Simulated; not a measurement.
Compare A (`F[SiH2]C[SiH2]F`) with its isomer B (`FC(F)[SiH2][SiH3]`).

Isolated molecules relaxed with PBE0-D4/def2-TZVP; ΔE leaves out vibrations. CBS: MP2 limit from def2 TZ/QZ plus the TZ coupled-cluster correction, frozen cores. DFT in def2-TZVPP. B3LYP here is the variant with VWN-RPA as its local correlation; programs differ in this. One conformer a species, not always the lowest.

A:

```xyz
11

F    -0.9168    1.9049    2.0104
Si    0.1518    0.9765    1.2608
C    -0.6909    0.0925   -0.1366
Si    0.3596   -1.0450   -1.1598
F    -0.5483   -1.7075   -2.3010
H     0.6854    0.0174    2.2583
H     1.2356    1.8579    0.7628
H    -1.1254    0.8466   -0.8036
H    -1.5192   -0.4923    0.2807
H     0.9156   -2.1469   -0.3375
H     1.4527   -0.3040   -1.8347
```

B:

```xyz
11

F    -1.599   -0.008    1.609
C    -1.649    0.377    0.299
F    -1.444    1.728    0.266
Si   -0.277   -0.524   -0.708
Si    1.817   -0.008    0.197
H    -2.672    0.195   -0.054
H    -0.405   -0.070   -2.119
H    -0.574   -1.980   -0.640
H     1.880   -0.452    1.613
H     2.055    1.456    0.120
H     2.868   -0.715   -0.582
```

Question: Which isomer does CCSD(T)/CBS put lower? Give the gap. (Best estimate.)

Answer: the program gave: A, by 456.4 kJ/mol.

Question: Give E(B) − E(A) in kJ/mol with MP2/def2-TZVPP, r2SCAN-D4, CCSD(T)/def2-TZVPP, PBE-D4, B2PLYP, ωB97M-V, B3LYP-D4. (An estimate is asked.)

Answer: The calculation gave: MP2/def2-TZVPP 475.1, r2SCAN-D4 433.6, CCSD(T)/def2-TZVPP 446.0, PBE-D4 398.9, B2PLYP 448.1, ωB97M-V 443.4, B3LYP-D4 430.8. None reverses the order clearly.

Largest T1 diagnostic: 0.013.

From PBE to PBE0 (25 % exact exchange), in def2-TZVPP and without D4, E(B) − E(A) moves by +19.8 kJ/mol.

Wall times of runs on species here (11 atoms): PBE-D4/def2-TZVPP single point (2 runs), 1.8 to 2.6 s each; B3LYP-D4/def2-TZVPP single point (2 runs), 3.4 to 4.7 s each; r2SCAN-D4/def2-TZVPP single point (2 runs), 3.1 to 5.5 s each; wB97M-V/def2-TZVPP single point (2 runs), 7.5 to 12 s each; PBE0-D4/def2-TZVP relaxation (2 runs), 13 to 26 s each; CCSD(T)/def2-TZVPP single point (2 runs), 1.7 to 2.9 min each. They ran on 4 threads of AMD EPYC 9B14 or Arm Neoverse V1. The hosts were shared, and the program was a development build.
